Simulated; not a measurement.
C$_{2}$H$_{4}$AlBrO (`O=[C]([AlH2])CBr`) at its PBE0-D4/def2-TZVP geometry, where that method's forces vanish. Total charge 0; spin multiplicity 1.

```xyz
9

O     1.0990    0.9524    1.5187
C     0.4553    0.4314    0.6456
Al   -1.0691    1.0785   -0.5566
C     0.7925   -1.0376    0.3027
Br   -0.4647   -1.5009   -1.1323
H    -2.5400    1.0492    0.0342
H    -0.6853    1.9036   -1.8550
H     0.6111   -1.7183    1.1336
H     1.8011   -1.1584   -0.0909
```

Question: What forces (eV/Å) does r2SCAN-D4/def2-TZVPP give on these atoms? (An estimate is asked.)

Answer: Computed: 
```
O1   0.294  0.149  0.358
C2  -0.319  0.049 -0.292
Al3 -0.032 -0.041 -0.050
C4   0.220 -0.069  0.183
Br5 -0.194 -0.091 -0.230
H6   0.019  0.020 -0.006
H7  -0.012  0.006  0.025
H8   0.016 -0.009  0.001
H9   0.007 -0.014  0.012
```

Wall times of runs on this molecule (9 atoms): PBE0-D4/def2-TZVPP single point, 3.6 s; PBE0-D4/def2-TZVP vibrational analysis, 2.6 min. They ran on 4 threads of Arm Neoverse V2. The hosts were shared with other jobs. The program was a development build.
